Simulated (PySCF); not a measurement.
Job file and geometry (Å, from PBE0-D3(BJ)/def2-SVP) of an NMR shielding run on SnHMe2(NHEt), C4H13NSn, GIAO PBE0/pcSseg-1 Sn:def2-TZVP NMR shielding, core potentials past Kr, else non-relativistic, gas phase (PySCF); density fitting, a coarse starting grid and PySCF grid level 2 are the driver's defaults:

```
$ OMP_NUM_THREADS=1 python probes_run.py task.json out

{"job": {"kind": "nmr", "xc": "PBE0", "basis": {"default": "pcSseg-1", "Sn": "def2-TZVP"}}, "charge": 0, "multiplicity": 1}
Sn     0.268262     1.041077     0.321236
H      0.234252     1.036100     2.053979
C      2.237589     0.547372    -0.379199
H      2.602821    -0.369547     0.104411
H      2.939820     1.363640    -0.157518
H      2.204698     0.389159    -1.466548
C     -0.433460     2.925457    -0.430128
H      0.230208     3.738663    -0.103258
H     -1.449274     3.134583    -0.065733
H     -0.449284     2.894240    -1.528678
N     -0.954797    -0.369213    -0.529169
C     -0.665093    -1.780759    -0.404028
C     -0.953911    -2.404881     0.956954
H     -1.946004    -0.181135    -0.396840
H     -1.227652    -2.337365    -1.178798
H      0.398403    -1.941536    -0.656324
H     -0.358736    -1.923721     1.750655
H     -0.724619    -3.482995     0.968182
H     -2.015983    -2.285680     1.225403
```

Q: What does the program print?

A: 
```
coarse grid: 66008 points
cycle   1  E = -427.3509623488  dE = -3.519e+01  |g| = 2.826e+00  |ddm| = 3.126e+01
cycle   2  E = -425.1110926473  dE =  2.240e+00  |g| = 5.115e+00  |ddm| = 1.005e+01
cycle   3  E = -428.9775399316  dE = -3.866e+00  |g| = 3.574e-01  |ddm| = 6.621e+00
cycle   4  E = -429.0016136176  dE = -2.407e-02  |g| = 1.723e-01  |ddm| = 6.590e-01
cycle   5  E = -429.0077018313  dE = -6.088e-03  |g| = 5.560e-02  |ddm| = 1.794e-01
cycle   6  E = -429.0082983687  dE = -5.965e-04  |g| = 1.509e-02  |ddm| = 5.838e-02
cycle   7  E = -429.0083488852  dE = -5.052e-05  |g| = 5.264e-03  |ddm| = 1.882e-02
cycle   8  E = -429.0083558238  dE = -6.939e-06  |g| = 5.705e-04  |ddm| = 5.508e-03
final grid: 139704 points
cycle   9  E = -429.0084004962  dE = -6.341e-08  |g| = 6.380e-04  |ddm| = 2.126e-03
cycle  10  E = -429.0084004302  dE =  6.598e-08  |g| = 8.132e-04  |ddm| = 1.203e-03
cycle  11  E = -429.0084005975  dE = -1.674e-07  |g| = 5.936e-05  |ddm| = 6.731e-04
cycle  12  E = -429.0084005982  dE = -7.128e-10  |g| = 1.421e-05  |ddm| = 6.106e-05
converged SCF energy = -429.0084005982

GIAO shielding tensors (ppm)
atom      isotropic    diamagn.    paramagn.     s11        s22        s33       span
  0 Sn         nan         nan         nan        nan        nan        nan        nan
  1 H       25.682      30.236      -4.554     17.947     19.947     39.153     21.206
  2 C      193.884     252.586     -58.702    187.998    194.231    199.424     11.426
  3 H       30.788      31.338      -0.550     24.738     28.608     39.018     14.280
  4 H       31.244      28.532       2.713     25.504     27.963     40.266     14.762
  5 H       31.090      31.183      -0.093     25.664     28.122     39.485     13.821
  6 C      192.184     252.209     -60.025    186.364    194.815    195.373      9.008
  7 H       31.265      28.185       3.080     25.419     28.017     40.360     14.940
  8 H       31.052      29.955       1.097     25.138     28.244     39.775     14.638
  9 H       31.047      30.631       0.415     25.331     28.463     39.347     14.016
 10 N      225.509     323.323     -97.814    196.708    221.621    258.198     61.490
 11 C      140.161     242.661    -102.500    115.918    136.007    168.558     52.640
 12 C      160.184     248.997     -88.813    141.162    155.990    183.399     42.236
 13 H       31.714      35.271      -3.558     22.162     31.133     41.847     19.685
 14 H       28.149      29.237      -1.088     21.661     27.272     35.514     13.852
 15 H       28.705      32.326      -3.622     23.069     29.629     33.416     10.347
 16 H       30.162      31.665      -1.503     25.772     31.304     33.410      7.638
 17 H       30.234      28.112       2.121     26.010     26.818     37.873     11.863
 18 H       30.439      29.750       0.689     27.042     28.317     35.958      8.915
```

Q: Turn these shieldings into chemical shifts. Referencing at the same level of theory: ¹H (31.27 ppm), ¹³C (184.41 ppm) against TMS; NH3 for ¹⁵N (265.67 ppm).

A: Averaging equivalent atoms: H 1: 5.58; H 14/15: 2.84; H 16/17/18: 0.99; H 3/4/5/7/8/9: 0.19; H 13: -0.45; C 11: 44.2; C 12: 24.2; C 2/6: -8.6; N 10: 40.2 ppm. No reference was computed at this level for Sn. Experimental scales use liquid or dissolved standards, which lie at an offset from isolated NH3 (liquid NH3: subtract about 20 ppm).

Sn is described by an effective core potential, so it has no shielding of its own here; spin–orbit effects on the atoms bonded to it, which can be large, are absent, and the values of these neighbours are rough.

Size and cost of the density-fitted run: 200 basis functions, 110 s wall time on 1 thread of an Intel Xeon, shared host; peak memory 1 GiB.
